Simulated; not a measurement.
Reaction (cleavage of the Al–Si bond): `CB(F)[SiH2][AlH2]` + `C[SiH](N)Cl` → `C[SiH](Cl)[NH][AlH2]` + `CB(F)[SiH3]`

Computed with an electronic-structure code on PBE0-D4/def2-TZVP structures; ΔE is electronic, products minus reactants. CCSD(T)/CBS is the MP2 limit (def2-TZVPP, def2-QZVPP) plus CCSD(T) − MP2 in def2-TZVPP, frozen cores. DFT in def2-TZVPP. B3LYP here is the variant with VWN-RPA as its local correlation; programs differ in this. One conformer a species, not always the lowest.

| level | ΔE (kJ/mol) | difference from CCSD(T)/CBS |
| --- | --- | --- |
| PBE-D4 | -72.5 | 21.3 |
| r2SCAN-D4 | -86.5 | 7.3 |
| PBE | -71.1 | 22.7 |
| PBE0 | -75.8 | 18.0 |
| B3LYP | -91.0 | 2.8 |
| HF/def2-TZVPP | -104.3 | -10.5 |
| MP2/def2-TZVPP | -102.9 | -9.1 |
| SCS-MP2/def2-TZVPP | -104.9 | -11.1 |
| CCSD(T)/def2-TZVPP | -94.9 | -1.1 |
| HF/def2-QZVPP | -105.7 | -11.9 |
| CCSD(T)/CBS | -93.8 | 0 |

Largest T1 diagnostic among the species: 0.014.

From PBE to PBE0 (25 % exact exchange), in def2-TZVPP and without D4, ΔE moves by −4.7 kJ/mol.

CCSD(T)/CBS has its own doubt, a few kJ/mol and more with outer-core shells, so smaller differences from it don't rank the levels.

Wall-clock times of runs on species here: CCSD(T)/def2-TZVPP single point (4 runs), 6 s to 4.4 min each. They ran on 2 to 4 threads of various AMD EPYC and Arm Neoverse processors (where recorded), plus one NVIDIA H100 GPU for one of the runs. Some shared hosts and GPUs; development build.
